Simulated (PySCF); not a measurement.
## Ionisation energy of Mt¹⁰²⁺ by level of theory

Mt¹⁰²⁺ [He] 2s2 2p3 (4S) → Mt¹⁰³⁺ [He] 2s2 2p2 (3P), as a difference of total energies. All numbers are calculated (PySCF 2.14, the spin-free X2C one-electron Hamiltonian (Gaussian nucleus), in an even-tempered Gaussian basis (17 s from 110 bohr⁻², ratio 2.2; 14 p from 140 bohr⁻², ratio 2.2; 5 d from 500 bohr⁻², ratio 2.4; 5 f from 760 bohr⁻², ratio 2.4; 4 g from 1100 bohr⁻², ratio 2.4)). Correlated levels: nothing frozen; virtual orbitals above 40 to 60 times the deepest correlated orbital energy dropped. The calculations carry no spin-orbit coupling.

| method | ionisation energy (eV) |
| --- | --- |
| UHF | 40970.8 |
| LDA | 40956.2 |
| PBE | 40961.9 |
| PBE0 | 40964.4 |
| r2SCAN | 40972.9 |
| TPSS | 40962.8 |
| revPBE | 40960.9 |
| MP2 (all electrons) | 40971.8 |
| SCS-MP2 (all electrons) | 40971.3 |

Spin-orbit coupling is strong in these open shells (close to jj coupling). The scalar numbers leave it out and a first-order estimate fails, so it can dominate the gap to the real levels.

For this ion Breit and QED terms and the two-electron picture change, all absent here, outweigh the differences among the correlated methods.

For comparison: 38300 ± 500 eV (theoretical estimate listed by NIST; NIST Atomic Spectra Database, ionization energies).
